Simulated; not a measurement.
Values are calculated unless marked as measured or tabulated.
All-electron atom: Bk I in [Rn] 5f9 7s2 (the NIST ground configuration).

Level of theory: scalar-relativistic Kohn-Sham, PBE, spin-polarised, spherical densities, finite nucleus; open shells are filled with parallel spins first (spin-orbit coupling, left out, can overturn this in heavy ions); Fermi nuclear charge, rms radius 5.82 fm (estimated from 0.836 A^(1/3) + 0.57 fm) (a radial shooting solver on a logarithmic mesh with Libxc functionals).

Energy parts (hartree):
| part | energy |
|---|---|
| total | -32048.2444 |
| kinetic | 38540.9721 |
| electron-nucleus | -81912.8289 |
| Hartree | 11843.5817 |
| exchange-correlation | -519.9693 |

Orbitals (lengths in bohr, moments of r in powers of bohr; <r^-3> diverges for s and p1/2; r(90%) holds 90 % of the orbital's charge):
| orbital | occ. | eigenvalue (hartree) | <r^-3> | <1/r> | r(90%) |
|---|---|---|---|---|---|
| 1s up | 1 | -4853.039 | - | 135.3 | 0.0235 |
| 1s down | 1 | -4853.039 | - | 135.3 | 0.0235 |
| 2s up | 1 | -926.3291 | - | 31.93 | 0.0828 |
| 2s down | 1 | -926.3285 | - | 31.93 | 0.0828 |
| 2p up | 3 | -754.8419 | 59690 | 25.86 | 0.0819 |
| 2p down | 3 | -754.8413 | 59690 | 25.86 | 0.0819 |
| 3s up | 1 | -237.8193 | - | 11.71 | 0.201 |
| 3s down | 1 | -237.7974 | - | 11.71 | 0.201 |
| 3p up | 3 | -190.7898 | 14780 | 10.02 | 0.212 |
| 3p down | 3 | -190.7666 | 14790 | 10.02 | 0.212 |
| 3d up | 5 | -153.1675 | 1561 | 9.236 | 0.200 |
| 3d down | 5 | -153.1493 | 1561 | 9.237 | 0.200 |
| 4s up | 1 | -62.41015 | - | 5.128 | 0.420 |
| 4s down | 1 | -62.39623 | - | 5.128 | 0.420 |
| 4p up | 3 | -47.07382 | 3999 | 4.448 | 0.460 |
| 4p down | 3 | -47.06237 | 3998 | 4.448 | 0.460 |
| 4d up | 5 | -32.75765 | 389.0 | 4.016 | 0.487 |
| 4d down | 5 | -32.74486 | 388.9 | 4.016 | 0.487 |
| 4f up | 7 | -18.00920 | 88.89 | 3.677 | 0.495 |
| 4f down | 7 | -17.98843 | 88.88 | 3.677 | 0.494 |
| 5s up | 1 | -14.16018 | - | 2.351 | 0.848 |
| 5s down | 1 | -14.09241 | - | 2.357 | 0.846 |
| 5p up | 3 | -9.30753 | 999.4 | 2.010 | 0.966 |
| 5p down | 3 | -9.21957 | 1006 | 2.016 | 0.964 |
| 5d up | 5 | -4.50274 | 80.79 | 1.682 | 1.15 |
| 5d down | 5 | -4.39771 | 81.47 | 1.687 | 1.15 |
| 5f up | 7 | -0.17351 | 8.872 | 1.103 | 2.00 |
| 5f down | 2 | -0.07306 | 8.506 | 1.073 | 2.15 |
| 6s up | 1 | -2.03485 | - | 0.9989 | 1.89 |
| 6s down | 1 | -1.93692 | - | 0.9898 | 1.90 |
| 6p up | 3 | -0.90241 | 151.6 | 0.7720 | 2.43 |
| 6p down | 3 | -0.83252 | 144.0 | 0.7572 | 2.49 |
| 6d up | 0 | -0.04070 | 3.104 | 0.3693 | 6.19 |
| 6d down | 0 | -0.02517 | 2.242 | 0.3252 | 7.31 |
| 7s up | 1 | -0.14881 | - | 0.3167 | 5.85 |
| 7s down | 1 | -0.13929 | - | 0.3065 | 6.03 |
| 7p up | 0 | -0.03402 | 6.693 | 0.1963 | 9.59 |
| 7p down | 0 | -0.03214 | 6.141 | 0.1896 | 9.94 |

The highest occupied level is 5f down at -1.988 eV. Spin moment in Bohr magnetons: 5. The electron density at the nucleus is 1.055e+07 e/bohr^3 (large components only). Summed over all electrons, <r^2> = 92.78 bohr^2, which gives a Langevin (diamagnetic) susceptibility term of -73.5 x 10^-6 cm^3/mol.

Time and hardware: the run behind this took 0.51 s (wall time) on one thread (processor not recorded).
